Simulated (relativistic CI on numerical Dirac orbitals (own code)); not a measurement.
# One change at a time: Fm IX

Base calculation: Dirac-Coulomb-Breit CI, orbitals from a KLI potential per configuration, model QED (radiative potential, 1s self-energy scaled to tabulated hydrogen-like ionisation energies), unscaled Slater integrals.

Configuration list (outside the closed core [Xe] 4f14 5d10 6p6): 5f⁶6s², 5f⁸, 5f⁷6s, 5f⁵6s²7s, 5f⁴6s²7s², 5f⁵6s²8s, 5f⁶7s². Levels of other configurations are missing.

Variants: (1) one mean potential for all configurations. Shifts of the energy above 5f⁶6s² ⁵D0, in cm⁻¹, for the lowest level and the first level of each name with at least 55 % of one term (blank where a level changes its place among those of its configuration and J or its character, or is not in the variant):

```
      Level     Base    Δ(1)
 5f⁶6s² ⁵D0      0.0     0.0
 5f⁶6s² ⁷F1   7936.9  +356.3
 5f⁶6s² ⁷F2  14586.6  +561.1
 5f⁶6s² ⁷F3  19773.3  +658.5
 5f⁶6s² ⁷F4  23902.1  +700.3
 5f⁶6s² ⁷F5  26934.1  +684.3
 5f⁶6s² ⁵D2  45427.6  +578.1
 5f⁶6s² ⁵L8  52069.8  +477.6
 5f⁶6s² ⁵L9  55467.0  +526.9
 5f⁶6s² ⁵F1  61631.6  +497.9
5f⁶6s² ³O11  73974.0  +553.2
5f⁶6s² ³O12  76116.3  +550.4
```

At this charge configurations can still be misplaced by up to about 7 % of their energy. Terms inside the open d or f shell come out 10 to 20 % too wide with unscaled integrals. Levels and lines within the n = 5 or 6 shells can be off by up to 10 % or somewhat more, and those that change n by about 2 %, since core polarisation is missing.

Ionisation energy from the two ground configurations alone: base 139.781 eV. The NIST ASD value (theoretical) is 136 eV. The gap of more than 2 % comes from missing correlation, or from a tabulated value that is itself an estimate.

LS names give the leading component of a level, which can be under half, so a name can repeat, a term be missing and a line seem to break the LS rules.

Time and hardware: of two timed runs behind this, the shorter took 1.6 s of wall time and the longer 3.2 s, on one thread (processor not recorded).
